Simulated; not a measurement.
Two structures of CH13FO3Si4, singlet, reached by relaxing down either side of one saddle point (PBE0-D4/def2-TZVP). Energies are electronic, without zero-point energy. Computed with an electronic-structure code (basis: def2-TZVPP and def2-QZVPP); correlated methods freeze the cores. Extrapolation: Hartree–Fock as exp(−7.88 √X), correlation as X^−2.97. First:

Si1  (0.155, 0.168, 0.684)
O2  (1.005, -0.608, -0.517)
Si3  (2.508, -1.278, -0.684)
O4  (-0.196, 1.646, 0.138)
Si5  (-0.870, 2.605, -1.012)
O6  (-1.187, -0.689, 0.945)
Si7  (-2.556, -1.390, 0.369)
C8  (1.166, 0.270, 2.218)
H9  (-0.065, -0.611, -1.819)
F10  (-0.816, -0.486, -2.374)
H11  (2.683, -2.375, 0.299)
H12  (2.597, -1.804, -2.065)
H13  (3.548, -0.244, -0.457)
H14  (-0.058, 2.554, -2.252)
H15  (-2.263, 2.181, -1.291)
H16  (-0.869, 3.990, -0.479)
H17  (-3.357, -0.409, -0.401)
H18  (-3.335, -1.854, 1.545)
H19  (-2.209, -2.553, -0.482)
H20  (2.087, 0.832, 2.047)
H21  (1.429, -0.725, 2.584)
H22  (0.603, 0.779, 3.003)
(Å)

Second:

Si1  (0.220, 1.075, 0.280)
O2  (1.057, -2.066, -1.490)
Si3  (2.071, -2.809, -0.429)
O4  (-0.711, 2.338, -0.105)
Si5  (-2.109, 2.858, -0.788)
O6  (-0.666, -0.235, 0.577)
Si7  (-1.702, -1.437, 0.151)
C8  (1.344, 1.467, 1.674)
H9  (1.183, -1.121, -1.618)
F10  (1.112, 0.753, -1.024)
H11  (1.589, -4.203, -0.293)
H12  (3.479, -2.811, -0.914)
H13  (2.050, -2.142, 0.904)
H14  (-1.845, 3.310, -2.176)
H15  (-3.104, 1.753, -0.806)
H16  (-2.630, 3.988, 0.018)
H17  (-2.973, -1.215, 0.887)
H18  (-1.126, -2.740, 0.556)
H19  (-1.969, -1.405, -1.307)
H20  (1.963, 2.335, 1.441)
H21  (1.999, 0.619, 1.885)
H22  (0.769, 1.687, 2.576)
(Å)

Which bonds change from the first to the second?

CH₁₂O₃Si₄ ([CH3][Si]([O][SiH3])([O][SiH3])[O][SiH3]) + HF → CH₉FO₂Si₃ ([CH3][Si]([F])([O][SiH3])[O][SiH3]) + SiH₄O ([OH][SiH3]); bonds formed: Si1–F10, O2–H9; bonds broken: Si1–O2, H9–F10.

Give the saddle point's structure and its height above each. (Judge from chemistry; the value comes from the calculation.)

The calculation gives: 29.55 kcal/mol above the first and 33.59 kcal/mol above the second (CCSD(T) at an estimated basis limit (MP2 extrapolated from triple and quadruple zeta, plus CCSD(T) − MP2 in triple zeta)).
```xyz
22
angstrom
Si -0.0498 0.1621 0.4264
O 1.1452 -0.7232 -0.6503
Si 2.7122 -1.3340 -0.6142
O -0.2275 1.7528 0.1301
Si -0.9498 2.6620 -1.0392
O -1.2872 -0.7303 0.9931
Si -2.6614 -1.3821 0.3583
C 1.0949 0.1858 1.8987
H 0.4283 -0.6815 -1.4154
F -0.8169 -0.1382 -1.3773
H 2.7873 -2.3625 0.4441
H 2.9382 -1.9172 -1.9543
H 3.6447 -0.2195 -0.3452
H -0.2270 2.5389 -2.3302
H -2.3770 2.3009 -1.2156
H -0.8601 4.0714 -0.5785
H -3.5007 -0.3592 -0.3100
H -3.4141 -1.9516 1.5057
H -2.3400 -2.4796 -0.5886
H 2.0183 0.7353 1.6954
H 1.3487 -0.8216 2.2397
H 0.5939 0.6915 2.7271
```

T1 diagnostic: at most 0.013.

Steps of this kind, hydrogen fluoride cutting a network bond, underlie vapour etching and the fluorination step of atomic layer etching. Here a small cluster stands in for the surface site.

Labels in which every atom is bracketed show which atoms are joined, not bond orders.

For scale, one of the runs: CCSD(T)/def2-TZVPP, 505 basis functions, launched by `dft run in.yaml --threads 5 --pin off --events-out ev --progress --plain --max-ram 66560MiB --backend cuda --devices 0, --max-vram 37GiB`. Time: 64 s of wall clock on 5 CPU threads of an AMD EPYC 7R13 and a share of one NVIDIA H100; the host was shared. Peak host memory: 2.4 GiB.
